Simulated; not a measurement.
`O=CO[SiH2][SiH2]O`. Total charge 0; spin multiplicity 1. Geometry: relaxed with PBE0-D4/def2-TZVP. It is one conformer, not always the lowest.

```xyz
12

O     0.188    1.760    0.716
C    -0.780    1.906    0.014
O    -1.165    1.071   -0.928
Si   -0.231   -0.334   -1.262
Si    0.417   -1.445    0.707
O     1.630   -0.644    1.470
H    -1.454    2.770    0.094
H    -1.155   -1.110   -2.125
H     0.931    0.119   -2.070
H    -0.801   -1.609    1.554
H     0.927   -2.794    0.351
H     1.494    0.311    1.479
```

Task: What is the dipole moment at r2SCAN/def2-TZVPP? (Estimate.)

Result: the program gave: 2.24 D, with components (-1.66, 0.79, -1.27) D in this frame, pointing from negative to positive charge.

Task: And with PBE, B3LYP, ωB97M-V? (Best estimate.)

Result: the program gave: PBE 2.13 D, B3LYP 2.30 D, ωB97M-V 2.31 D.

Task: Give the Mulliken charges with r2SCAN, PBE, ωB97M-V in def2-TZVPP. (Estimate.)

Result: Computed: 
```
atom  r2SCAN    PBE  ωB97M-V
  O1   -0.39  -0.31    -0.38
  C2    0.35   0.23     0.30
  O3   -0.33  -0.24    -0.32
 Si4    0.34   0.27     0.24
 Si5    0.43   0.36     0.33
  O6   -0.42  -0.36    -0.40
  H7    0.08   0.09     0.12
  H8   -0.07  -0.05    -0.02
  H9   -0.06  -0.05    -0.01
 H10   -0.10  -0.08    -0.05
 H11   -0.08  -0.06    -0.03
 H12    0.23   0.21     0.21
```

B3LYP here is the variant with VWN-RPA as its local correlation; programs differ in this.

Wall-clock times of runs on this molecule (12 atoms): PBE0-D4/def2-TZVPP single point, 2.1 s; wB97M-V/def2-TZVPP single point, 2.9 s; PBE0-D4/def2-TZVP relaxation, 20 s. They ran on one NVIDIA H100 GPU, with 2 threads of AMD EPYC 7R13. The hosts and some GPUs were shared, and the program was a development build.
